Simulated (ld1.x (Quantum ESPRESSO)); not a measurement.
## astatine RRKJ: all-electron and pseudo phase curves

* Element: astatine (At)
* Generator: ld1.x (Quantum ESPRESSO) 7.5
* Type: norm-conserving RRKJ (Kleinman–Bylander form)
* Functional: PBE
* Relativity: scalar-relativistic
* Frozen core: [Xe] 4f14 5d10
* Valence charge: 7
* Reference configuration: 6s1.75 6p5.25
* Partial waves: 6s (bound): rc 1.85 bohr; 6p (bound): rc 1.95 bohr
* Local potential: the p channel
* Core correction: a·sin(br)/r model core, default radius (core density twice the valence density)
* rho0: 0.01

The phase is arctan(r·u′/u) with u = r·R(r), unwrapped; energies in Ry, scanned from -3 to 5 Ry. A pole is an energy at which the radial function vanishes at the test radius. The pseudo phase is shifted by a multiple of π to meet the all-electron one at the reference energy, and phase errors are pseudo minus all-electron; the curves can meet again beyond the range given. Levels narrower than the energy grid can be missing from the lists of poles.

```tsv
channel	radius (bohr)	reference energy (Ry)	poles, all-electron	poles, pseudo	unbroken range about the reference energy with phases within 0.05 rad	phase error 1 Ry above the reference energy (rad)
s	2.15	-1.44	0.98	0.73, 3.96	below 1.4	-0.006
p	2.15	-0.50	3.59	3.04	below 3.8	-0.012
```

Phases in the p channel:

```
E (Ry)  all-electron  pseudo
 -3.00         1.213   1.206
 -2.76         1.188   1.181
 -2.52         1.158   1.151
 -2.28         1.122   1.115
 -2.04         1.077   1.070
 -1.80         1.019   1.013
 -1.56         0.943   0.938
 -1.32         0.841   0.836
 -1.08         0.698   0.695
 -0.84         0.494   0.493
 -0.60         0.212   0.211
 -0.36        -0.137  -0.138
 -0.12        -0.483  -0.487
  0.12        -0.761  -0.768
  0.36        -0.961  -0.971
  0.60        -1.101  -1.114
  0.84        -1.202  -1.216
  1.08        -1.277  -1.293
  1.32        -1.334  -1.352
  1.56        -1.380  -1.399
  1.80        -1.417  -1.438
  2.04        -1.447  -1.471
  2.28        -1.474  -1.499
  2.52        -1.496  -1.524
  2.76        -1.516  -1.546
  3.00        -1.534  -1.567
  3.24        -1.550  -1.587
  3.48        -1.564  -1.606
  3.72        -1.578  -1.625
  3.96        -1.591  -1.644
  4.20        -1.603  -1.664
  4.44        -1.615  -1.685
  4.68        -1.627  -1.709
  4.92        -1.638  -1.735
```

Run time: the calculation behind this took 2.9 s on one thread (processor not recorded).
